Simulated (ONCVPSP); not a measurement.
## Pseudopotential generation for hafnium (Hf): ONCV, PBEsol, scalar-relativistic.

```json
{
 "Element": "Hf",
 "Generator": "ONCVPSP 4.0.1",
 "Type": "optimised norm-conserving Vanderbilt (ONCV)",
 "Functional": "PBEsol",
 "Relativity": "scalar-relativistic",
 "Frozen core": "[Kr] 4d10",
 "Valence charge": "26",
 "Reference configuration": "4f14 5s2 5p6 5d2 6s1.5 (charge +0.5)",
 "Partial waves": "5s+6s: rc 1.60 bohr, ncon 3, nbas 7, qcut 8.4 1/bohr, 2 projectors; 5p: rc 2.15 bohr, ncon 4, nbas 8, qcut 7 1/bohr, 2 projectors, debl 2.6 Ha; 5d: rc 3.05 bohr, ncon 3, nbas 7, qcut 5.1 1/bohr, 2 projectors, debl 1 Ha; 4f: rc 1.20 bohr, ncon 3, nbas 8, qcut 13 1/bohr, 1 projector",
 "Local potential": "polynomial inside 1.00 bohr (lpopt 5, dvloc0 2 Ha)",
 "Core correction": "none"
}
```

All-electron outer shells of the reference configuration (PBEsol, scalar-relativistic, ld1.x):

```csv
shell,level (eV),outermost node (bohr),outermost maximum (bohr)
4d,-209.82,0.23,0.47
5s,-70.35,0.55,1.01
5p,-38.91,0.60,1.16
4f,-20.17,–,0.45
6s,-7.98,1.36,2.85
5d,-5.85,0.67,1.69
```

Calculated quality:

| Item | Value |
| --- | --- |
| Cutoffs needed | 78 Ha and 93 Ha (the cutoffs (Ha) at which the residual kinetic energy of the hardest occupied pseudo-wave falls to 1 and 0.1 mHa per electron) |
| Ghost test | ghosts flagged at negative energy: s at -0.67 eV; GHOST(+) flagged for d at 196.2 eV; a true bound ghost makes a file unfit for plane-wave use |
| Largest excitation error | -8.1 meV (all-electron minus pseudo) for 4f14 5s2 5p6 5d2 6s0, out of 4 test configurations |

Generation and tests took about 4.7 s on one core of a shared server CPU.
